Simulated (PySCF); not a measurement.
Heteroatom series: thiophene-heterole dimer. Isolated molecules, 0 K electronic values unless said otherwise. One relaxed conformer stands for each flexible species; it need not be the lowest. Strings in code marks are SMILES.

The four lowest singlet excitations (Tamm–Dancoff). Calculation: ωB97X-D3(BJ)/def2-TZVP // PBE0-D3(BJ)/def2-SVP run with PySCF 2.14.0. Excitations are Tamm–Dancoff values on a coarser integration grid. The basis has no diffuse functions, so Rydberg states are missing or too high.

| state | energy (eV) | wavelength (nm) | oscillator strength |
|---|---|---|---|
| S1 | 3.93 | 316 | 0.462 |
| S2 | 5.01 | 247 | 0.000 |
| S3 | 5.29 | 234 | 0.000 |
| S4 | 5.51 | 225 | 0.055 |

**Question.** Identify which member gives these states.
(A) `c1c[nH]c(-c2cccs2)c1` (N–C–C–S torsion 0°)
(B) `C1=[CH][GeH2][C](c2cccs2)=C1` (Ge–C–C–S torsion 180°)
(C) `C1=[CH][SnH2][C](c2cccs2)=C1` (Sn–C–C–S torsion 0°)
(D) `C1=CCC(c2cccs2)=C1` (C–C–C–S torsion 0°)

**Answer.** C, `C1=[CH][SnH2][C](c2cccs2)=C1` (Sn–C–C–S torsion 0°)
